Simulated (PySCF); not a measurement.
# Telling isomers of C$_{6}$H$_{11}$NSi apart by NMR

A single conformation, non-relativistic, rapidly exchanging positions averaged, isolated molecule. Structure optimised with GFN2-xTB; GIAO PBE0/pcSseg-1 shieldings; PySCF 2.14.0 with density-fitted response routines.

Shifts are taken against calculated references (same method and geometry level): 1H (σref 31.72) and 13C (σref 186.93) vs TMS. Where no couplings were computed, multiplicities follow the n + 1 count of equivalent neighbours, and m marks all less simple cases (inequivalent or close neighbours, rings, F or P nearby). Shifts are as computed. Against solution values, carbons near 30 ppm lie about +3 ppm off and those near 130 ppm about +5 ppm. Of 1211 compounds with measured shifts, 218 miss one by over three times the rms of a fit or turn the order of signals round; such compounds aren't used in these exercises. OH and NH positions are gas-phase values without hydrogen bonding to other molecules.

(1) Tabulate the signals of `C#C[Si@H](/C=C\C)NC`, `C#C[Si@]1(C)C[C@@H](N)C1` and their relative energies.

(2) What is the quickest way to tell C#C[Si@H](/C=C\C)NC from C#C[Si@]1(C)C[C@@H](N)C1?

Results:

(1) 
```tsv
SMILES	carbon types	δC	δH	E rel. (kcal/mol)
C#C[Si@H](/C=C\C)NC	1×C 3×CH 2×CH3	158.7, 129.7, 99.7, 91.9, 31.6, 24.2	6.95 (m, 1H), 5.78 (m, 1H), 5.13 (m, 1H), 2.86 (s, 3H), 2.07 (d, 3H), 1.83 (d, 1H), 0.07 (br s, 1H)	0.1
C#C[Si@]1(C)C[C@@H](N)C1	1×C 2×CH 2×CH2 1×CH3	103.6, 92.5, 46.9, 28.6, 1.7	4.07 (m, 1H), 2.02 (s, 1H), 1.81 (m, 2H), 1.26 (m, 2H), 0.78 (br s, 2H), 0.45 (s, 3H)	0.0
```

Energies are electronic energies at PBE0/pcSseg-1 on these geometries, without zero-point or thermal terms, each for the one conformer computed, which needn't be the lowest.

(2) Count the carbon signals: 6 against 5. The first has an alkene CH at 158.7 ppm, the second an sp3 CH2 bonded to Si at 28.6 ppm. Their most deshielded carbons lie at 158.7 and 103.6 ppm. In the proton spectra the most deshielded non-exchanging signals are 6.95 (m, 1H) and 4.07 (m, 1H).

Cost: of two timed runs behind this (PBE0/pcSseg-1 NMR shielding; inputs of 19 atoms), the shorter took 25 s of wall time and the longer 1.8 min, on one thread of Arm Neoverse V2 or Intel Xeon at 2.5 GHz. The hosts were shared with other jobs, which can slow a run.
